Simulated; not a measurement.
Species: C3H8S, charge 0, singlet. C3H8S (SMILES CCCS).
B3LYP-D3(BJ)/def2-TZVP minimum from the program:
```
C
H 1 1.0922
H 1 1.0938 2 106.37
C 1 1.5232 2 109.02 3 117.51
H 4 1.0908 1 111.06 2 -179.23
H 4 1.0920 5 107.05 1 120.69
C 1 1.5275 2 110.32 3 -118.99
H 7 1.0912 1 111.08 2 58.58
H 7 1.0925 8 107.75 1 -122.13
H 7 1.0925 8 107.75 9 -115.92
S 4 1.8277 5 109.07 6 112.19
H 11 1.3437 4 96.79 5 62.42
```

Total energies in cc-pV(D+d)Z, 26 correlated electrons, 8 frozen orbitals. Radicals and triplets start from unrestricted determinants; spin-orbit coupling is neglected. Cores are frozen in correlated methods. No relativity.

```csv
method,program,energy (Eh),minus CCSDT(Q) (mEh)
HF,unnamed code,-515.80595,656.40
MP2,unnamed code,-516.38042,81.93
CCSD,unnamed code,-516.44160,20.75
CCSD(T),unnamed code,-516.46015,2.20
CCSDT(Q),unnamed code,-516.46235,0.00
```

Rough core times of the program's runs on a shared machine: CCSD(T) under 20 s, CCSDT(Q) 3 h.
